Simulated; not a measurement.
Species: the uranium ion U25+. Configuration: [Kr] 4d10 4f14 5s2 5p5.

Calculated with a radial shooting solver on a logarithmic mesh with Libxc functionals: scalar-relativistic Kohn-Sham, PBE, spin-polarised, spherical densities, finite nucleus; open shells are filled with parallel spins first (spin-orbit coupling, left out, can overturn this in heavy ions); Fermi nuclear charge, rms radius 5.8571 fm.

Energy parts (eV):
total: -754220.31
kinetic: 886845.07
electron-nucleus: -1866092.55
Hartree: 237196.50
exchange-correlation: -12169.34

Orbitals (lengths in bohr, moments of r in powers of bohr; r(90%) holds 90 % of the orbital's charge):
orbital  occ.  eigenvalue (eV)  r(90%)      <r>      <r^2>
1s up       1        -116558.7  0.0253  0.01366  0.0002620
1s down     1        -116558.4  0.0253  0.01366  0.0002620
2s up       1        -22312.70  0.0895  0.05732   0.003912
2s down     1        -22312.54  0.0895  0.05732   0.003912
2p up       3        -18659.69  0.0873  0.05339   0.003495
2p down     3        -18659.43  0.0873  0.05339   0.003495
3s up       1        -6095.507   0.217   0.1478    0.02501
3s down     1        -6095.308   0.217   0.1478    0.02501
3p up       3        -5080.107   0.227   0.1519    0.02679
3p down     3        -5079.886   0.227   0.1519    0.02679
3d up       5        -4197.885   0.214   0.1381    0.02229
3d down     5        -4197.669   0.214   0.1381    0.02229
4s up       1        -1999.947   0.455   0.3188     0.1146
4s down     1        -1999.601   0.455   0.3188     0.1146
4p up       3        -1665.854   0.494   0.3425     0.1330
4p down     3        -1665.487   0.494   0.3424     0.1330
4d up       5        -1329.518   0.522   0.3537     0.1437
4d down     5        -1329.099   0.522   0.3536     0.1436
4f up       7        -974.1503   0.532   0.3459     0.1391
4f down     7        -973.6931   0.532   0.3457     0.1388
5s up       1        -870.8491   0.879   0.6299     0.4415
5s down     1        -868.8014   0.879   0.6295     0.4412
5p up       3        -754.8194   0.961   0.6865     0.5257
5p down     2        -752.6556   0.962   0.6865     0.5259

The highest occupied level is 5p down at -752.66 eV. The electron density at the nucleus is 6.766e+06 e/bohr^3 (large components only). The density falls to 0.001 e/bohr^3 at r = 1.54 bohr. Summed over all electrons, <r^2> = 8.383 bohr^2, which gives a Langevin (diamagnetic) susceptibility term of -6.64 x 10^-6 cm^3/mol. The spin density at the nucleus is -23.25 e/bohr^3 (1s -11.08, 2s 3.50, 3s 4.30, 4s 2.21, 5s -22.18). For comparison, the ionisation energy in NIST's Atomic Spectra Database is 770 eV (theoretical). In exact Kohn-Sham theory the highest level is minus the ionisation energy; the functional's error, spin-orbit coupling or QED terms that a run lacks, the filling of open shells and the uncertainty of a tabulated value can all part the two.

Run time: the calculation behind this needed 0.27 s on one thread (processor not recorded).
